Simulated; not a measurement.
Lr93+, 10 electrons, occupied as [Ne] (the NIST ground configuration). All-electron calculation, Dirac Kohn-Sham, BLYP, spin-unpolarised, spherical densities, finite nucleus; Fermi nuclear charge, rms radius 5.95 fm (estimated from 0.836 A^(1/3) + 0.57 fm). Program: a radial shooting solver on a logarithmic mesh with Libxc functionals.

Spin-orbit splittings of the eigenvalues, e(l+1/2) - e(l-1/2), with zeta = 2 splitting/(2l+1) and mean radii in bohr:

shell  occ.  splitting (eV)  zeta (eV)  <r> j=l-1/2  <r> j=l+1/2
2p        6            7049       4700      0.03678      0.04821
3p        0            1968       1312       0.1062       0.1239

Cost: the run behind this needed 0.04 s (wall time) on one thread (processor not recorded).
